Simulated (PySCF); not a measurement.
## Exercise with solution: chemical shift, span and skew from a shielding tensor

Ga(F)2(Cl)(OH2) (ClF2GaH2O), SMILES O.[F][Ga]([F])[Cl] (of its parts, which are bonded in the computed structure), neutral, multiplicity 1. Atoms are numbered in the order given.

```xyz
7

Ga     0.1188     0.1985     0.0000
F      0.8998     0.7241    -1.4843
F      0.8998     0.7241     1.4843
Cl    -1.9610    -0.2363     0.0000
O      1.2302    -1.5345     0.0000
H      1.8089    -1.4469     0.7781
H      1.8089    -1.4469    -0.7781
```
Charge 0, spin multiplicity 1.

Geometry: r2SCAN-D4/def2-SVP. The structure was generated by enumeration; whether it is a known compound was not checked.

GIAO shieldings from PySCF with PBE0/pcSseg-1, non-relativistic, no solvent. The symmetric part of the tensor of F2 has the principal values 294.7, 346.0, 431.3 ppm. The same nucleus in CFCl3 has σ = 167.2 ppm at this level (PySCF, at its B3LYP-D3(BJ)/def2-TZVP geometry). Without spin–orbit terms, shifts of atoms bonded to Cl or Br come out too high.

Q: Work out the isotropic shielding, the ¹⁹F shift against CFCl3, the span and the skew.

A: 
σ(iso) = (σ11 + σ22 + σ33)/3 = 357.3 ppm. δ = σ(ref) − σ(iso) = 167.2 − (357.3) = -190.1 ppm.
Span Ω = σ33 − σ11 = 136.6 ppm. Skew κ = 3(σ(iso) − σ22)/Ω = 0.25. Tumbling in solution averages the tensor to δ; in a static solid the shielding alone would spread this spin-1/2 line over Ω.
